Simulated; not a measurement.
C$_{2}$H$_{7}$OSi, charge -1, singlet, geometry from GFN2-xTB (a state made from the parent by changing its charge) (a gas-phase anion, which may not be bound at this level). Base run: MP2/STO-3G run with an electronic-structure code.

Input for the program:
Input:
```yaml
crystal:
  periodic: [false, false, false]
  atoms:
    - {symbol: C, position_ang: [-1.36098681, -1.08038058, -0.11998823]}
    - {symbol: Si, position_ang: [-0.04122075, 0.31730496, -0.21530201]}
    - {symbol: C, position_ang: [1.61379526, -0.65273001, -0.05926929]}
    - {symbol: O, position_ang: [-0.22950357, 1.48807850, 0.76327942]}
    - {symbol: H, position_ang: [-1.20209821, -1.87808301, -0.84468734]}
    - {symbol: H, position_ang: [-1.38046650, -1.53667925, 0.86893250]}
    - {symbol: H, position_ang: [-2.35273664, -0.66784443, -0.30067988]}
    - {symbol: H, position_ang: [-0.06055976, 0.66044303, -1.68459379]}
    - {symbol: H, position_ang: [1.72141879, -1.09075650, 0.93224576]}
    - {symbol: H, position_ang: [2.45565190, 0.02340287, -0.20253480]}
    - {symbol: H, position_ang: [1.71505877, -1.45871655, -0.78514461]}
basis:
  gaussian:
    orbitals: STO-3G
total_charge: -1
magnetization: {spin_polarized: false}
correlation: {method: mp2}
```

Variants of this job, named by their change:

```json
[
 {"change": "base", "ΔE vs base (eV)": "0.00", "SCF-reference <S^2>": "0.000"},
 {"change": "charge = -2; multiplicity = 2", "ΔE vs base (eV)": "[?]", "SCF-reference <S^2>": "[?]"},
 {"change": "charge = -1; multiplicity = 3", "ΔE vs base (eV)": "[?]", "SCF-reference <S^2>": "[?]"},
 {"change": "charge = 0; multiplicity = 4", "ΔE vs base (eV)": "6.09", "SCF-reference <S^2>": "3.770"},
 {"change": "charge = -1; multiplicity = 5", "ΔE vs base (eV)": "19.39", "SCF-reference <S^2>": "6.020"},
 {"change": "charge = 0; multiplicity = 2", "ΔE vs base (eV)": "-4.25", "SCF-reference <S^2>": "0.755"},
 {"change": "charge = 1; multiplicity = 1", "ΔE vs base (eV)": "4.65", "SCF-reference <S^2>": "0.000"},
 {"change": "reference = unrestricted", "ΔE vs base (eV)": "0.00", "SCF-reference <S^2>": "0.000"}
]
```

Task: Some entries are withheld; supply them.

Result: 
- charge = -2; multiplicity = 2, ΔE vs base (eV): 20.72
- charge = -2; multiplicity = 2, SCF-reference <S^2>: 0.765
- charge = -1; multiplicity = 3, ΔE vs base (eV): 8.13
- charge = -1; multiplicity = 3, SCF-reference <S^2>: 2.022

All states are at the same geometry, so the differences are vertical. Another spin state of an ion may lie lower. Anions depend strongly on diffuse functions, and one that lies above the neutral species isn't bound at this level. A row whose <S^2> is well above S(S+1) is a mixture of spin states.
